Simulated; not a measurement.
Question: All-electron atom: Mc in [Rn] 5f14 6d10 7s2 7p(up 2, down 1) (spins set by hand, not the high-spin state). All-electron calculation, scalar-relativistic Kohn-Sham, LDA (Slater exchange, Perdew-Wang correlation), spin-polarised, spherical densities, finite nucleus; Fermi nuclear charge, rms radius 6.1 fm (estimated from 0.836 A^(1/3) + 0.57 fm). Program: a radial shooting solver on a logarithmic mesh with Libxc functionals. Some entries of the table are withheld. Estimate them.

| orbital | occ. | eigenvalue (eV) | <r> (bohr) | <1/r> (bohr^-1) |
|---|---|---|---|---|
| 1s up | 1 | -206702.7 | 0.009307 | 201.0 |
| 1s down | 1 | -206702.7 | 0.009307 | 201.0 |
| 2s up | 1 | -42662.72 | 0.03913 | 47.43 |
| 2s down | 1 | -42662.72 | 0.03913 | 47.43 |
| 2p up | 3 | -31413.54 | 0.04013 | 32.56 |
| 2p down | 3 | -31413.54 | 0.04013 | 32.56 |
| 3s up | 1 | -11515.04 | 0.1026 | 16.75 |
| 3s down | 1 | -11515.03 | 0.1026 | 16.75 |
| 3p up | 3 | -8526.294 | 0.1132 | 12.76 |
| 3p down | 3 | -8526.289 | 0.1132 | 12.76 |
| 3d up | 5 | -6811.912 | 0.1048 | 11.41 |
| 3d down | 5 | -6811.908 | 0.1048 | 11.41 |
| 4s up | 1 | -3338.222 | 0.2187 | 7.302 |
| 4s down | 1 | -3338.217 | 0.2187 | 7.302 |
| 4p up | 3 | -2372.379 | 0.2480 | 5.819 |
| 4p down | 3 | -2372.373 | 0.2480 | 5.819 |
| 4d up | 5 | -1721.438 | 0.2563 | 5.187 |
| 4d down | 5 | -1721.432 | 0.2563 | 5.187 |
| 4f up | 7 | -1130.552 | 0.2425 | 4.817 |
| 4f down | 7 | -1130.546 | 0.2425 | 4.817 |
| 5s up | 1 | -894.2061 | 0.4290 | 3.476 |
| 5s down | 1 | -894.1961 | 0.4290 | 3.476 |
| 5p up | 3 | -569.3787 | 0.5004 | 2.800 |
| 5p down | 3 | -569.3682 | 0.5004 | 2.800 |
| 5d up | 5 | -329.5446 | 0.5624 | 2.395 |
| 5d down | 5 | -329.5316 | 0.5624 | 2.395 |
| 6s up | 1 | -176.9098 | 0.8611 | 1.606 |
| 6s down | 1 | -176.8841 | 0.8611 | 1.606 |
| 5f up | 7 | -112.0317 | 0.6559 | 1.973 |
| 5f down | 7 | -112.0147 | 0.6559 | 1.973 |
| 6p up | 3 | (1) | 1.076 | 1.232 |
| 6p down | 3 | (2) | 1.076 | 1.232 |
| 6d up | 5 | -21.9302 | (3) | 0.8809 |
| 6d down | 5 | -21.8174 | (4) | 0.8833 |
| 7s up | 1 | -18.8287 | 2.058 | 0.6245 |
| 7s down | 1 | -18.5206 | 2.050 | 0.6276 |
| 7p up | 2 | -4.6476 | 3.249 | 0.3863 |
| 7p down | 1 | -4.2058 | 3.282 | 0.3841 |

Answer: 
(1) 6p up eigenvalue (eV): -86.1412
(2) 6p down eigenvalue (eV): -86.1108
(3) 6d up <r> (bohr): 1.472
(4) 6d down <r> (bohr): 1.468

The calculation behind this took 5.8 s of wall time on one thread (processor not recorded).
